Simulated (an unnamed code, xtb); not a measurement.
**C4H4BFO: 6 structures ranked**

6 gas-phase structures of C4H4BFO, from a drawn sample of its isomers (lower ones may exist). Each was relaxed with GFN2-xTB:

A. `Bc1coc(F)c1`, a singlet
B. `Bc1ccoc1F`, a singlet
C. `Bc1cc(F)co1`, a singlet
D. `Bc1occc1F`, a singlet
E. `Bc1cocc1F`, a singlet
F. `Bc1ccc(F)o1`, a singlet

Problem. Which do you expect lowest at r2SCAN-D4/def2-SVP, and how would the others follow?

Solution. Calculated order at r2SCAN-D4/def2-SVP: F (0.0), D (13.2), B (15.1), A (26.3), C (26.6), E (35.9) kJ/mol. Less than 1 kcal/mol parts D and B; A and C, so the order within those pairs means little.

Energies above the lowest of each column, in kJ/mol; the last columns are at PBE-D3(BJ)/def2-SVP geometries:

| structure | GFN2-xTB | HF/STO-3G | r2SCAN-D4/def2-SVP | PBE-D3(BJ)/def2-SVP | CCSD(T)/def2-SVP + ΔMP2/def2-TZVPP |
| --- | --- | --- | --- | --- | --- |
| F | 0.0 | 0.0 | 0.0 | 0.0 | 0.0 |
| D | 1.6 | 10.2 | 13.2 | 12.8 | 13.9 |
| B | 11.0 | 3.6 | 15.1 | 15.9 | 9.1 |
| A | 15.8 | 16.0 | 26.3 | 26.1 | 17.1 |
| C | 7.4 | 25.0 | 26.6 | 25.5 | 23.8 |
| E | 17.1 | 26.6 | 35.9 | 35.9 | 28.7 |

Every level run on F puts it lowest or level with the lowest. CCSD(T)/def2-SVP + ΔMP2/def2-TZVPP orders those it was run on as F (0.0), B (9.1), D (13.9), A (17.1), C (23.8), E (28.7) kJ/mol. Less than 1 kcal/mol parts D and A, so the order within that pair means little. Flexible structures stand in one conformer each, not always the lowest. ΔMP2 is the change of the MP2 energy from the smaller to the larger basis.

Over these structures GFN2-xTB departs from r2SCAN-D4/def2-SVP by 5.9 kJ/mol on average once a common shift is removed. The r2SCAN-D4/def2-SVP energy: about 5.9 s on a shared host (unnamed code, xtb 6.7.1).
